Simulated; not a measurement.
Reaction (substitution at a C–Cl bond): `Cl[CH2][AlH][Cl]` + `O[SiH3]` → `[SiH3]O[CH2][AlH][Cl]` + HCl

Computed with an electronic-structure code on PBE0-D4/def2-TZVP structures; ΔE is electronic, products minus reactants. CCSD(T)/CBS adds triple-zeta CCSD(T) − MP2 to the extrapolated MP2 energy (def2 sets, frozen cores). This one scheme is used for every species. Functionals use def2-TZVPP. Each species was taken in one conformer, which may not be the lowest. Close contacts that the SMILES don't draw, and that count in the energies: Al···Cl 2.46 Å in `Cl[CH2][AlH][Cl]`.

| level | ΔE (eV) |
| --- | --- |
| r2SCAN-D4 | 0.48 |
| ωB97M-V | 0.47 |
| PBE0 | 0.48 |
| HF/def2-TZVPP | 0.57 |
| MP2/def2-TZVPP | 0.51 |
| SCS-MP2/def2-TZVPP | 0.50 |
| HF/CBS(def2) | 0.57 |
| CCSD/CBS(def2) | 0.49 |

(1) What does CCSD(T)/CBS give? (Estimate.)

Largest T1 diagnostic among the species: 0.011.

## Answers

(1) The calculation gave: +0.49 eV. The listed levels differ from it by -0.01, -0.02, -0.01, 0.08, 0.02, 0.01, 0.08, 0.00 eV.

In def2-TZVPP, CCSD(T) changes the Hartree–Fock value by −0.12 eV (the triples alone add −0.00 eV) and MP2 changes it by −0.06 eV. The D4 term adds −0.07 eV with B3LYP and −0.04 eV with PBE0; it sums over pairs of atoms, weighted by their polarisabilities, and B3LYP, whose exchange is more repulsive, gets the larger term.

B3LYP here is the variant with VWN-RPA as its local correlation; programs differ in this.

CCSD(T)/CBS has its own doubt, a few kJ/mol and more with outer-core shells, so smaller differences from it don't rank the levels.

Wall times of runs on species here (2 to 11 atoms): PBE0-D4/def2-TZVPP single point (4 runs), 0.2 to 3.9 s each on 2 to 4 threads; B97M-V/def2-TZVPP single point (3 runs), 0.7 to 12 s each on 2 threads; PBE0-D4/def2-TZVP relaxation (4 runs), 0.65 to 42 s each on 2 to 4 threads; CCSD(T)/def2-TZVPP single point (4 runs), 0.25 s to 2.3 min each on 2 to 4 threads. They ran on Arm Neoverse V1 or Arm Neoverse V2 (where recorded). Some hosts were shared with other jobs. The program was a development build.
